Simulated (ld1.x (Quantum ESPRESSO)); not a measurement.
## Sc: PAW pseudisation with PBE, scalar-relativistic reference atom.

Input for ld1.x (Quantum ESPRESSO) 7.5:

```
&input
   title='Sc', zed=21., rel=1, dft='PBE', iswitch=3,
   config='[Ar] 3d1.5 4s1.5 4p0 4f-2',
   nld=4, rlderiv=2.00, eminld=-6.0, emaxld=5.0, deld=0.02
 /
 &inputp
   pseudotype=3, lpaw=.true., tm=.true., lloc=-1, rcloc=1.65,
   nlcc=.true., new_core_ps=.true.,
   which_augfun='BG', rmatch_augfun=1.40,
   file_pseudopw='Sc.UPF', file_wfcaegen='ae.wfc', file_wfcncgen='nc.wfc', file_beta='beta', file_chi='chi', file_wfcusgen='us.wfc'
 /
7
3S  1  0   2.00   0.00  1.75  1.85  0.0
4S  2  0   1.50   0.00  1.75  1.85  0.0
3P  2  1   6.00   0.00  1.60  1.75  0.0
4P  3  1   0.00   0.00  1.60  1.75  0.0
3D  3  2   1.50   0.00  1.25  1.75  0.0
3D  3  2   0.00   5.05  1.25  1.75  0.0
4F  4  3  -2.00   0.20  1.30  1.65  0.0
 &test
   configts(1)='3s2 3p6 3d1.5 4s1.5 4p0'
 /
```

Command:

```bash
ld1.x < Sc.in > Sc.out
```

Output (shortened: banner, matrices, multipoles, cross overlaps and the repeated all-electron block are left out):

```
Program LD1 v.7.5

     !!!!!!!!!!!!!!!!!!! WARNING !!!!!!!!!!!!!!!!!!!!!!!
     Message from routine ld1_readin:
     US requires at least two energies per channel 4F
     !!!!!!!!!!!!!!!!!!!!!!!!!!!!!!!!!!!!!!!!!!!!!!!!!!!
     --------------------------- All-electron run ----------------------------

     Sc
     scalar relativistic calculation

     atomic number is 21.00
     dft =PBE   lsd =0 sic =0 latt =0  beta=0.20 tr2=1.0E-14
     Exchange-correlation= PBE
                           (   1   4   3   4   0   0   0)
     mesh =1173 r(mesh) = 100.03074 a.u. xmin = -7.00 dx = 0.01250
     1 Ry =  13.60569312 eV, c = 137.03599908

     n l     nl                  e(Ry)          e(Ha)          e(eV)
     1 0     1S 1( 2.00)      -323.0720      -161.5360     -4395.6179
     2 0     2S 1( 2.00)       -34.7174       -17.3587      -472.3544
     2 1     2P 1( 6.00)       -28.3936       -14.1968      -386.3149
     3 0     3S 1( 2.00)        -3.9189        -1.9594       -53.3190
     3 1     3P 1( 6.00)        -2.3517        -1.1759       -31.9966
     3 2     3D 1( 1.50)        -0.1531        -0.0765        -2.0825
     4 0     4S 1( 1.50)        -0.2793        -0.1397        -3.8006
     4 1     4P 1( 0.00)        -0.0941        -0.0470        -1.2797

     final scf error:  9.1E-16 reached in  35 iterations

     Etot =   -1528.064948 Ry,    -764.032474 Ha,  -20790.382761 eV

     Ekin =    1539.657914 Ry,     769.828957 Ha,   20948.113090 eV
     Encl =   -3632.319271 Ry,   -1816.159635 Ha,  -49420.221323 eV
     Eh   =     642.474935 Ry,     321.237467 Ha,    8741.316805 eV
     Exc  =     -77.878527 Ry,     -38.939263 Ha,   -1059.591332 eV

     normalization and overlap integrals

     s(1S/1S) =  1.000000  <r> =   0.0730  <r2> =    0.0072  r(max) =   0.0476
     s(2S/2S) =  1.000000  <r> =   0.3435  <r2> =    0.1396  r(max) =   0.2845
     s(2P/2P) =  1.000000  <r> =   0.3076  <r2> =    0.1169  r(max) =   0.2329
     s(3S/3S) =  1.000000  <r> =   1.0790  <r2> =    1.3443  r(max) =   0.9328
     s(3P/3P) =  1.000000  <r> =   1.1769  <r2> =    1.6361  r(max) =   0.9685
     s(3D/3D) =  1.000000  <r> =   2.0989  <r2> =    6.3165  r(max) =   1.1252
     s(4S/4S) =  1.000000  <r> =   3.8522  <r2> =   17.1277  r(max) =   3.2155
     s(4P/4P) =  1.000000  <r> =   5.3669  <r2> =   33.8857  r(max) =   4.2333

     ------------------------ End of All-electron run ------------------------

     --------------------- Generating PAW atomic setup --------------------

      Generating local potential from pseudized AE potential:
      Matching radius rcloc =   1.6500

      Local pseudo, rcloc= 1.658 Estimated cut-off energy=     9.00 Ry

      Computing core charge for nlcc:

       r > 0.56 : true rho core
      Core charge pseudized with two Bessel functions
      Integrated core pseudo-charge :   6.10
      Wfc-us  3S rcutus= 1.832  Estimated cut-off energy=    16.21 Ry
      Wfc-us  4S rcutus= 1.832  Estimated cut-off energy=    33.23 Ry
      Wfc-us  3P rcutus= 1.743  Estimated cut-off energy=    27.25 Ry
      Wfc-us  4P rcutus= 1.743  Estimated cut-off energy=    48.68 Ry
      Wfc-us  3D rcutus= 1.743  Estimated cut-off energy=    37.29 Ry
      Wfc-us  3D rcutus= 1.743  Estimated cut-off energy=    34.40 Ry
      Wfc-us  4F rcutus= 1.658  Estimated cut-off energy=    50.81 Ry

     Required augmentation: BG   radius:    1.400000
     Message from routine us2paw:
     WARNING: using Bloechl style augmentation functions is not a good idea, as analytical overlap are not implemented in pwscf: use BESSEL or GAUSS instead.
     Message from routine us2paw:
     WARNING: using Bloechl style augmentation functions is not a good idea, as analytical overlap are not implemented in pwscf: use BESSEL or GAUSS instead.
     Message from routine us2paw:
     WARNING: using Bloechl style augmentation functions is not a good idea, as analytical overlap are not implemented in pwscf: use BESSEL or GAUSS instead.
     Message from routine us2paw:
     WARNING: using Bloechl style augmentation functions is not a good idea, as analytical overlap are not implemented in pwscf: use BESSEL or GAUSS instead.
     [... 1 repeated lines left out ...]
     WARNING: using Bloechl style augmentation functions is not a good idea, as analytical overlap are not implemented in pwscf: use BESSEL or GAUSS instead.
     [... 1 repeated lines left out ...]
     WARNING: using Bloechl style augmentation functions is not a good idea, as analytical overlap are not implemented in pwscf: use BESSEL or GAUSS instead.
     [... 1 repeated lines left out ...]
     WARNING: using Bloechl style augmentation functions is not a good idea, as analytical overlap are not implemented in pwscf: use BESSEL or GAUSS instead.
     [... 1 repeated lines left out ...]
     WARNING: using Bloechl style augmentation functions is not a good idea, as analytical overlap are not implemented in pwscf: use BESSEL or GAUSS instead.
     [... 1 repeated lines left out ...]
     WARNING: using Bloechl style augmentation functions is not a good idea, as analytical overlap are not implemented in pwscf: use BESSEL or GAUSS instead.
     [... 1 repeated lines left out ...]
     WARNING: using Bloechl style augmentation functions is not a good idea, as analytical overlap are not implemented in pwscf: use BESSEL or GAUSS instead.
     [... 1 repeated lines left out ...]
     WARNING: using Bloechl style augmentation functions is not a good idea, as analytical overlap are not implemented in pwscf: use BESSEL or GAUSS instead.
     [... 1 repeated lines left out ...]
     WARNING: using Bloechl style augmentation functions is not a good idea, as analytical overlap are not implemented in pwscf: use BESSEL or GAUSS instead.
     [... 1 repeated lines left out ...]
     WARNING: using Bloechl style augmentation functions is not a good idea, as analytical overlap are not implemented in pwscf: use BESSEL or GAUSS instead.
     [... 1 repeated lines left out ...]
     WARNING: using Bloechl style augmentation functions is not a good idea, as analytical overlap are not implemented in pwscf: use BESSEL or GAUSS instead.
     [... 1 repeated lines left out ...]
     WARNING: using Bloechl style augmentation functions is not a good idea, as analytical overlap are not implemented in pwscf: use BESSEL or GAUSS instead.
     [... 1 repeated lines left out ...]
     WARNING: using Bloechl style augmentation functions is not a good idea, as analytical overlap are not implemented in pwscf: use BESSEL or GAUSS instead.
     [... 1 repeated lines left out ...]
     WARNING: using Bloechl style augmentation functions is not a good idea, as analytical overlap are not implemented in pwscf: use BESSEL or GAUSS instead.
     [... 1 repeated lines left out ...]
     WARNING: using Bloechl style augmentation functions is not a good idea, as analytical overlap are not implemented in pwscf: use BESSEL or GAUSS instead.
     [... 1 repeated lines left out ...]
     WARNING: using Bloechl style augmentation functions is not a good idea, as analytical overlap are not implemented in pwscf: use BESSEL or GAUSS instead.
     [... 1 repeated lines left out ...]
     WARNING: using Bloechl style augmentation functions is not a good idea, as analytical overlap are not implemented in pwscf: use BESSEL or GAUSS instead.
     [... 1 repeated lines left out ...]
     WARNING: using Bloechl style augmentation functions is not a good idea, as analytical overlap are not implemented in pwscf: use BESSEL or GAUSS instead.
     [... 1 repeated lines left out ...]
     WARNING: using Bloechl style augmentation functions is not a good idea, as analytical overlap are not implemented in pwscf: use BESSEL or GAUSS instead.
     [... 1 repeated lines left out ...]
     WARNING: using Bloechl style augmentation functions is not a good idea, as analytical overlap are not implemented in pwscf: use BESSEL or GAUSS instead.
     [... 1 repeated lines left out ...]
     WARNING: using Bloechl style augmentation functions is not a good idea, as analytical overlap are not implemented in pwscf: use BESSEL or GAUSS instead.
     [... 1 repeated lines left out ...]
     WARNING: using Bloechl style augmentation functions is not a good idea, as analytical overlap are not implemented in pwscf: use BESSEL or GAUSS instead.
     [... 1 repeated lines left out ...]
     WARNING: using Bloechl style augmentation functions is not a good idea, as analytical overlap are not implemented in pwscf: use BESSEL or GAUSS instead.
     [... 1 repeated lines left out ...]
     WARNING: using Bloechl style augmentation functions is not a good idea, as analytical overlap are not implemented in pwscf: use BESSEL or GAUSS instead.
     [... 1 repeated lines left out ...]
     WARNING: using Bloechl style augmentation functions is not a good idea, as analytical overlap are not implemented in pwscf: use BESSEL or GAUSS instead.
     [... 1 repeated lines left out ...]
     WARNING: using Bloechl style augmentation functions is not a good idea, as analytical overlap are not implemented in pwscf: use BESSEL or GAUSS instead.
     [... 1 repeated lines left out ...]
     WARNING: using Bloechl style augmentation functions is not a good idea, as analytical overlap are not implemented in pwscf: use BESSEL or GAUSS instead.
     Gaussians generated with zeta:    17.237325

     Estimated PAW energy = -156.579002 Ryd

     ------------------- End of pseudopotential generation -------------------

     Computing logarithmic derivative in   2.01224
     Computing logarithmic derivative in   2.01224
     Computing the partial wave expansion
     R is outside the sphere for l=    0 j= 0.00
     R is outside the sphere for l=    0 j= 0.00
     R is outside the sphere for l=    1 j= 0.00
     R is outside the sphere for l=    1 j= 0.00
     R is outside the sphere for l=    2 j= 0.00
     R is outside the sphere for l=    2 j= 0.00
     R is outside the sphere for l=    3 j= 0.00

     ---------------------- Testing the pseudopotential ----------------------

     Sc
     scalar relativistic calculation

     atomic number is 21.00   valence charge is 11.00
     dft = SLA  PW   PBX  PBC   lsd =0 sic =0 latt =0  beta=0.20 tr2=1.0E-14
     mesh =1173 r(mesh) = 100.03074 xmin = -7.00 dx = 0.01250

     n l     nl             e AE (Ry)        e PS (Ry)    De AE-PS (Ry)
     1 0     3S   1( 2.00)       -3.91887       -3.91886       -0.00001
     2 1     3P   1( 6.00)       -2.35170       -2.35169       -0.00002
     3 2     3D   1( 1.50)       -0.15306       -0.15305       -0.00001
     2 0     4S   1( 1.50)       -0.27934       -0.27934        0.00000
     3 1     4P   1( 0.00)       -0.09405       -0.09405       -0.00000

     eps = 3.1E-15  iter = 11

     Etot =   -1528.064948 Ry,    -764.032474 Ha,  -20790.382761 eV
     Etotps =  -156.579000 Ry,     -78.289500 Ha,   -2130.365821 eV

     Ekin =     111.187248 Ry,      55.593624 Ha,    1512.779571 eV
     Encl =    -264.197037 Ry,    -132.098519 Ha,   -3594.583809 eV
     Ehrt =      74.309420 Ry,      37.154710 Ha,    1011.031160 eV
     Ecxc =     -77.878630 Ry,     -38.939315 Ha,   -1059.592742 eV
     (Ecc =     -21.811412 Ry,     -10.905706 Ha,    -296.759372 eV)

     ---------------------- End of pseudopotential test ----------------------
```

Generation and configuration tests took about 2.1 s on one core of a shared server CPU.

Transferability test of the new file with ld1.x, input:

```
&input
   title='Sc', zed=21., rel=1, dft='PBE', iswitch=2,
   config='[Ar] 3d1.5 4s1.5 4p0 4f-2'
 /
 &test
   file_pseudo='Sc.UPF', nconf=8,
   configts(1)='3s2 3p6 3d1.5 4s1.5 4p0',
   configts(2)='3s2 3p6 3d1 4s2 4p0',
   configts(3)='3s2 3p6 3d1 4s1 4p0',
   configts(4)='3s2 3p6 3d1 4s0 4p0',
   configts(5)='3s2 3p6 3d2 4s1 4p0',
   configts(6)='3s2 3p6 3d2 4s0 4p0',
   configts(7)='3s2 3p6 3d1 4s1 4p1',
   configts(8)='3s2 3p6 3d0 4s2 4p1'
 /
```

```bash
ld1.x < Sc.test.in > Sc.test.out
```

Pseudopotential blocks of its output, shortened (energy terms left out):

```
     ---------------------- Testing the pseudopotential ----------------------

     n l     nl             e AE (Ry)        e PS (Ry)    De AE-PS (Ry)
     1 0     3S   1( 2.00)       -3.91887       -3.91886       -0.00001
     2 1     3P   1( 6.00)       -2.35170       -2.35169       -0.00002
     3 2     3D   1( 1.50)       -0.15306       -0.15305       -0.00001
     2 0     4S   1( 1.50)       -0.27934       -0.27934        0.00000
     3 1     4P   1( 0.00)       -0.09405       -0.09405       -0.00000

     eps = 3.1E-15  iter = 11

     Etot =   -1528.064948 Ry,    -764.032474 Ha,  -20790.382761 eV
     Etotps =  -156.579000 Ry,     -78.289500 Ha,   -2130.365821 eV

     ---------------------- End of pseudopotential test ----------------------
```

The test run then stopped with an error in new_paw_hamiltonian: “negative rho”.
